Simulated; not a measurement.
PBE against PBE0 for [Al(Me)2]+ (SMILES [CH3][Al+][CH3]), multiplicity 1. Each level is taken at its own relaxed geometries (where no basis is named, def2-TZVP; DFT functionals carry a dispersion term only where D3 is named).

The structure compared is the lowest at PBE0 among those that both levels reach and that pass the checks made (modes over 15 cm⁻¹, clear bonding, no singlet with degenerate open orbitals and, where defined, T1 under 0.022 for singlets or 0.03 for open shells and <S²> within 0.1 of the pure value). Its geometry at PBE0:

```xyz
9

Al    -0.0005     0.0003    -0.0005
C      1.4222     0.1995    -1.2510
H      2.1106    -0.6479    -1.1802
H      1.9784     1.1198    -1.0492
H      1.0278     0.2456    -2.2705
C     -1.4223    -0.1995     1.2509
H     -1.9721    -1.1251     1.0559
H     -2.1166     0.6426     1.1741
H     -1.0275    -0.2354     2.2707
```
Charge +1, spin multiplicity 1.

```tsv
quantity	PBE	PBE0	PBE − PBE0
lost Al–C, C–H; formed Al–H, C–C (bonds: 1 Al–C, 1 Al–H, 1 C–C, 5 C–H) (Cs) above [CH3][Al+][CH3] (D3d) (kcal/mol)	23.4	23.1	+0.3
mean C–Al bond (Å)	1.917	1.905	+0.013
mean C–H bond (Å)	1.101	1.094	+0.007
highest mode (cm⁻¹)	3057	3136	-78
harmonic zero-point energy (kcal/mol)	43.21	44.44	-1.23
```

Energy differences are electronic, without zero-point terms. The ab initio and DFT runs are restricted. Only some starts were tried; other isomers or loose complexes may lie lower. Modes are matched by rank, not by symmetry. 

PBE0 is itself an approximate functional, so these are differences between two approximations. Differences are taken before rounding.
Bonds are judged by distance (1.2 times the sum of covalent radii, 1.32 for bridging hydrogen, 1.5 where pieces are held stiffly; atoms across a flat four-ring of two O, N, S or halogen bridges, and doubly bridged s-block atoms, are not joined).
